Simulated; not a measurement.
Reactions of ClF2GeHSe (`[F][Ge]([F])([Cl])[SeH]`).

Gas-phase electronic energies from the program, PBE0-D4/def2-TZVP geometries. CBS: MP2 limit from def2 TZ/QZ plus the TZ coupled-cluster correction, frozen cores. This one scheme is used for every species. No spin–orbit coupling; open shells (•) take unrestricted orbitals. For Ge, Se outer-core shells are correlated without core-valence functions, which leaves a few kJ/mol of doubt a bond. Scalar relativity is left out up to krypton. Each species was taken in one conformer, which may not be the lowest.

| reaction | HF/CBS(def2) (kJ/mol) | CCSD/CBS(def2) (kJ/mol) |
| --- | --- | --- |
| `[F][Ge]([F])([Cl])[SeH]` → `[F][Ge]([F])[Cl]`• + `[SeH]`• | 209 | 318 |
| `[F][Ge]([F])([Cl])[SeH]` + CH₃OH → `C[O][Ge]([F])([Cl])[SeH]` + H–F | 31 | 12 |
| `[F][Ge]([F])([Cl])[SeH]` + H–F → `[F][Ge]([F])([F])[SeH]` + HCl | -5 | 9 |
| `[F][Ge]([F])([Cl])[SeH]` + H–F → `[F][Ge]([F])([F])[Cl]` + H₂Se | -22 | 7 |
| `[F][Ge]([F])([Cl])[SeH]` + HCl → `[F][Ge]([F])([Cl])[Cl]` + H₂Se | -18 | -3 |
| `[F][Ge]([F])([Cl])[SeH]` + `FC1C=N1` → `FC1([SeH])C=N1` + `[F][GeH]([F])[Cl]` | 114 | 109 |
| `[F][Ge]([F])([Cl])[SeH]` + `C=CCN` → `C=CC(N)[SeH]` + `[F][GeH]([F])[Cl]` | 94 | 85 |
| `[F][Ge]([F])([Cl])[SeH]` + `[CH3][GeH]([CH3])[Cl]` → `[CH3][GeH]([Cl])[SeH]` + `[CH3][Ge]([F])([F])[Cl]` | -28 | -27 |
| `[F][Ge]([F])([Cl])[SeH]` + `COC(O)C=O` → `C[O][Ge]([F])([Cl])[SeH]` + `O=CC(O)F` | 37 | 33 |
| `[F][Ge]([F])([Cl])[SeH]` + CH₃OH → `C[O][Ge]([F])([F])[SeH]` + HCl | 25 | 21 |

Problem. Give the CCSD(T)/CBS values in the same order. (Estimate.)

Solution. Computed: 327, 9, 11, 10, -2, 108, 83, -26, 32, 21 kJ/mol.

Largest T1 diagnostic: 0.014, for `[F][Ge]([F])[Cl]`•.

Wall times of runs on species here (2 to 12 atoms): PBE0-D4/def2-TZVP relaxation (22 runs), 0.65 to 48 s each on 2 to 4 threads, plus one NVIDIA H100 GPU for 2 of the runs; PBE0-D4/def2-TZVP vibrational analysis (18 runs), 1.2 s to 2.9 min each on 2 to 4 threads. They ran on various AMD EPYC and Arm Neoverse processors (where recorded). Some hosts and some GPUs were shared with other jobs. The program was a development build.
